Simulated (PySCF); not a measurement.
Compound: C2H5GeN2P.
Atom-mapped SMILES: `[N:1]#[C:2]/[CH:3]=[N:4]\[GeH2:5][PH2:6]` (hydrogens: H7 on C3; H8, H9 on Ge5; H10, H11 on P6)

Computed, not measured: PySCF 2.14.0, PBE0-D3(BJ)/def2-SVP geometry optimisation, gas phase.

**Question.** Give the optimised bond lengths and angles.

**Answer.** 
```json
{"bond": "N1≡C2", "length (Å)": "1.159"}
{"bond": "C2–C3", "length (Å)": "1.456"}
{"bond": "C3=N4", "length (Å)": "1.263"}
{"bond": "N4–Ge5", "length (Å)": "1.876"}
{"bond": "Ge5–P6", "length (Å)": "2.329"}
{"bond": "C3–H7", "length (Å)": "1.106"}
{"bond": "Ge5–H8, Ge5–H9", "length (Å)": "1.537"}
{"bond": "P6–H10, P6–H11", "length (Å)": "1.429"}
```

Bonds in one row agree within 0.01 Å and their mean is given. A selection of angles:
```json
{"angle": "N1–C2–C3", "degrees": "178.4"}
{"angle": "C2–C3–N4", "degrees": "126.0"}
{"angle": "C2–C3–H7", "degrees": "113.6"}
{"angle": "N4–C3–H7", "degrees": "120.4"}
{"angle": "C3–N4–Ge5", "degrees": "126.8"}
{"angle": "N4–Ge5–P6", "degrees": "113.6"}
{"angle": "N4–Ge5–H8", "degrees": "103.8"}
{"angle": "P6–Ge5–H8", "degrees": "108.5"}
{"angle": "P6–Ge5–H9", "degrees": "115.4"}
{"angle": "H8–Ge5–H9", "degrees": "110.5"}
{"angle": "Ge5–P6–H10", "degrees": "94.8"}
{"angle": "Ge5–P6–H11", "degrees": "90.2"}
{"angle": "H10–P6–H11", "degrees": "93.9"}
```

Dihedral angles: C2–C3–N4–Ge5 0° (synperiplanar); C3–N4–Ge5–P6 32° (synclinal). The mirror-image conformer, all signs reversed, is as good.

Of the pairs four or more bonds apart, C2···P6 is among the closest relative to their van der Waals radii: 3.39 Å, 97 % of the sum of Bondi's values. P6 (three-coordinate phosphorus) is pyramidal (angles 94.8°, 93.9° and 90.2°, sum 278.9°, 0.88 Å off the plane of its three neighbours). Ge5 (germanium bonded to N, P and 2 H) is distorted tetrahedral (angles from 103.8° to 115.4°). The 2 C–N bonds span 1.159 Å (N1≡C2, drawn triple) to 1.263 Å (C3=N4, drawn double), a spread of 0.104 Å.

Point group: C1 (no symmetry element, even within 0.4 Å). No PBE0-D3(BJ)/def2-SVP frequencies stand behind this structure, so it isn't proved a minimum. One conformer, not necessarily the lowest (C3–N4–Ge5–P6 32°, N4–Ge5–P6–H -95° and 171°).

The run took 2.2 min wall on one thread, Arm Neoverse V1 (aarch64), on a shared host, and the process peaked at 0.55 GiB of memory. This is the geometry optimisation.
